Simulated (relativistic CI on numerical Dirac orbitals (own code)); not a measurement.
## Charge states of thorium

Computed by Dirac-Coulomb-Breit CI, separate exchange-only KLI orbitals for each configuration, a model potential for QED, valence Slater integrals scaled by 0.9 (own radial code, finite nucleus).

Each species is treated in one configuration, given outside its closed core. Radial values are for the open shell of highest l, unscaled and averaged over j; ζ includes the Breit term. Labels give the leading LS character, summed over repeated terms.

```
  Ion  Configuration  Its lowest level  LS weight (%)  Next level    E (cm⁻¹)  ⟨r⟩ (bohr)  ⟨r²⟩ (bohr²)   ζ (cm⁻¹)
Th72+         3s²3p⁶               ¹S0            100                                                             
Th73+         3s²3p⁵            ²P°3/2            100      ²P°1/2  7.3738e+06      0.1432        0.0239  4.914e+06
Th74+         3s²3p⁴               ³P2             68         ¹S0      199230      0.1427       0.02371  4.959e+06
Th75+         3s²3p³   J = 3/2 (mixed)             49      ⁴S°3/2  7.3595e+06      0.1421       0.02352  5.004e+06
Th76+         3s²3p²               ³P0             68         ³P1  7.4451e+06      0.1415       0.02333   5.05e+06
Th77+          3s²3p            ²P°1/2            100      ²P°3/2  7.6463e+06      0.1409       0.02314  5.095e+06
Th78+            3s²               ¹S0            100                                                             
Th79+             3s             ²S1/2            100                              0.1402        0.0226           
Th80+         2s²2p⁶               ¹S0            100                                                             
Th81+         2s²2p⁵            ²P°3/2            100      ²P°1/2  2.8342e+07     0.05279      0.003438  1.889e+07
Th82+         2s²2p⁴                 ?              ?           ?           ?           ?             ?          ?
Th83+         2s²2p³   J = 3/2 (mixed)             49      ⁴S°3/2  2.8575e+07     0.05223      0.003363  1.933e+07
Th84+         2s²2p²               ³P0             67         ³P1  2.8908e+07     0.05196      0.003327  1.956e+07
Th85+          2s²2p            ²P°1/2            100      ²P°3/2  2.9684e+07      0.0517      0.003292  1.979e+07
Th86+            2s²               ¹S0            100                                                             
Th87+             2s             ²S1/2            100                             0.05611      0.003785           
Th88+            1s²               ¹S0            100
```

Task: Fill in the row of Th82+.

Result: Its lowest level ³P2; LS weight (%) 67; Next level ¹S0; E (cm⁻¹) 626740; ⟨r⟩ (bohr) 0.05251; ⟨r²⟩ (bohr²) 0.0034; ζ (cm⁻¹) 1.911e+07.

Time and hardware: 17 timed runs behind this took 0.03 to 0.05 s of wall time each (median 0.04 s), on one thread (processor not recorded).
